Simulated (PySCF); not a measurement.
Structure problem from calculated spectra and properties.

Formula: C5H12N2.

- 13C NMR: chemical shifts (computed TMS as zero) by class: 48.9 (1 C), 40.9 (1 C), 40.0 (1 C), 7.8 (2 C) ppm [GIAO PBE0/pcSseg-1]
- Polarisability: 76.8 au [CAM-B3LYP/def2-SVPD]
- Triplet: lowest triplet excitation (Tamm–Dancoff): 5.99 eV [TDA CAM-B3LYP/def2-SVPD]
- UV, first state: lowest singlet excitation: 6.26 eV (198 nm, f = 0.014) [TDDFT CAM-B3LYP/def2-SVPD]
- Dipole: 1.35 D [CAM-B3LYP/def2-SVPD]
- Rotational structure: rotational constants A, B, C: 3.668, 2.265, 1.542 GHz [GFN2-xTB]
- UV, strongest line: among the 8 lowest singlet transitions: S2 at 6.71 eV (185 nm, f = 0.068) [TDDFT CAM-B3LYP/def2-SVPD]

Electronic properties: PySCF, gas phase, density fitting. Levels stand in brackets. One conformer (not necessarily the lowest) at the GFN2-xTB geometry, without solvent, vibrations or thermal averaging. NMR values are class means; diastereotopic atoms form classes of their own.

Q: Give a SMILES that accounts for the data.

A: Numbering: `[CH3:1][NH:2][N:3]([CH3:4])[CH:5]1[CH2:6][CH2:7]1`. Its formula, C5H12N2, gives 1 degree of unsaturation: 1 ring and 0 π bonds in the structure found. 5 carbons fall into 4 classes; from least to most shielded: N-methyl carbon [C4] (48.9 ppm), ring sp3 carbon bound to nitrogen [C5] (40.9 ppm), N-methyl carbon [C1] (40.0 ppm), three-membered-ring carbon [C6/C7] (7.8 ppm, 2 C, up to 7.4 ppm apart in this geometry). The optimised geometry has point group C1 and is an asymmetric top. Structure: `CNN(C)C1CC1`. Computed isomers that give other values at the same levels: `C=CN(C)NCC` (13C chemical shifts (computed TMS as zero) by class: 147.0 (1 C), 80.7 (1 C), 46.2 (1 C), 45.4 (1 C), 14.6 (1 C) ppm); `CN(N)C1CCC1` (13C chemical shifts (computed TMS as zero) by class: 66.6 (1 C), 44.2 (1 C), 28.0 (2 C), 13.4 (1 C) ppm); `CN1CCCN1C` (13C chemical shifts (computed TMS as zero) by class: 51.6 (2 C), 46.9 (2 C), 27.6 (1 C) ppm). The assignments are read from this structure; whether some other isomer fits the data as well wasn't checked.

Shape of the structure used: `[CH3:1][NH:2][N:3]([CH3:4])[CH:5]1[CH2:6][CH2:7]1`: C1–N2–N3–C4 -154°, N2–N3–C5–C6 -91°.

Wall times with 19 atoms in the input: PBE0/pcSseg-1 NMR shielding (4 runs), 18 to 78 s each; TDDFT CAM-B3LYP/def2-SVPD, 2 min. They ran on one thread of Intel Xeon Platinum 8581C (where recorded). This isn't a like-for-like benchmark. Some hosts were shared with other jobs.
